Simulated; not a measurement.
Ideal-gas functions of C2H5FTe, SMILES `CC(F)[TeH]` at 500 K and 1 bar, from a frequency run at PBE0-D4/def2-TZVP.

Molar mass 175.66 g/mol, point group C1 (symmetry number 1), electronic degeneracy 1, moments of inertia 58.939, 243.103, 287.478 u Å². Harmonic wavenumbers (cm⁻¹, unscaled): 68, 221, 248, 256, 440, 531, 657, 910, 997, 1120, 1129, 1238, 1362, 1405, 1467, 1478, 2152, 3047, 3103, 3127, 3154.

Use S(trans) = R[1.5 ln M + 2.5 ln T − 1.1517]; rotational temperatures θ = 24.2544 K / I; S(rot) = R[ln(√π/σ · √(T³/θAθBθC)) + 1.5]; for each mode x = 1.438777 ν̃/T, S = R[x/(eˣ − 1) − ln(1 − e⁻ˣ)] and H = RT x/(eˣ − 1); 1 cm⁻¹ = 0.0119627 kJ/mol; R = 8.31446 J/(mol·K).

Q: By hand: the entropy, in J/(mol·K).

A: Translation 184.1. Rotation: θ = 0.4115, 0.0998, 0.0844 K, giving 118.3. Vibration, mode by mode: 21.89, 12.22, 11.29, 11.04, 6.89, 5.55, 4.16, 2.34, 1.92, 1.45, 1.42, 1.10, 0.83, 0.75, 0.65, 0.63, 0.12, 0.01, 0.01, 0.01, 0.01, in all 84.3. Electronic 0.0. Sum 386.7 J/(mol·K).

Q: By hand: H − E and G − E in kJ/mol, counted from the electronic energy.

A: Zero-point energy ½ × 28110 × 0.0119627 = 168.1; thermal vibration 22.0; translation, rotation and pV give 4 RT = 16.6. H − E = 206.7 kJ/mol, and G − E = 206.7 − 500 × 386.7/1000 = 13.3 kJ/mol.

Vibration gives 22 % of the entropy, 21.9 J/(mol·K) of it from the mode under 150 cm⁻¹: soft modes count most, and the harmonic formula is weakest for them. The sum counts one conformer and one mirror image; others add a mixing term.

Wall times of runs on this molecule (9 atoms): PBE0-D4/def2-TZVP relaxation, 33 s; PBE0-D4/def2-TZVP vibrational analysis, 2.1 min. They ran on 4 threads of virtual AMD Turin. The hosts were shared, and the program was a development build.
